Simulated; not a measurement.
Reactions of C2H5NOSe, SMILES `NCC(=O)[SeH]`.

Calculated with an electronic-structure code (gas phase, PBE0-D4/def2-TZVP geometries, no zero-point term in ΔE). CCSD(T)/CBS adds triple-zeta CCSD(T) − MP2 to the extrapolated MP2 energy (def2 sets, frozen cores). This one scheme is used for every species, atoms too. Open shells (•) are unrestricted, without spin–orbit coupling. Spin–orbit coupling would lower the free atoms: a little for C, O; clearly for Se. Bonds to Se are less sure, by a few kJ/mol each and by 10 to 20 or more in all where they break to atoms, as the def2 sets lack core-valence functions. Scalar relativity is left out up to krypton. One conformer a species, not always the lowest.

Question: Order these by ΔE at CCSD(T)/CBS, lowest first. (Estimate.)
A. `NCC(=O)[SeH]` + H₂ → `O=C[SeH]` + CH₃NH₂
B. `NCC(=O)[SeH]` → `N=COC[SeH]`
C. `NCC(=O)[SeH]` + H₂ → `CC(=O)[SeH]` + NH₃
D. `NCC(=O)[SeH]` + `CBC` → `CB(C)CN` + `O=C[SeH]`
E. `NCC(=O)[SeH]` + H₂S → `O=C(S)[SeH]` + CH₃NH₂
F. `NCC(=O)[SeH]` + `O[SiH3]` → `NCO[SiH3]` + `O=C[SeH]`
G. `NCC(=O)[SeH]` → 2 C• + 5 H• + N• + O• + Se•

Answer: C (-91.8 kJ/mol), A (-15.0 kJ/mol), D (-1.6 kJ/mol), E (+21.4 kJ/mol), F (+58.3 kJ/mol), B (+70.7 kJ/mol), G (+3740.0 kJ/mol).

Largest T1 diagnostic: 0.015, for `O=C(S)[SeH]`.

Wall times of runs on species here (2 to 15 atoms): PBE0-D4/def2-TZVP relaxation (13 runs), 0.15 to 41 s each; PBE0-D4/def2-TZVP vibrational analysis (11 runs), 0.15 s to 3.2 min each. They ran on 2 to 4 threads of various AMD EPYC, Arm Neoverse and Intel Xeon processors (where recorded). Some hosts were shared, so the times are rough. The program was a development build.
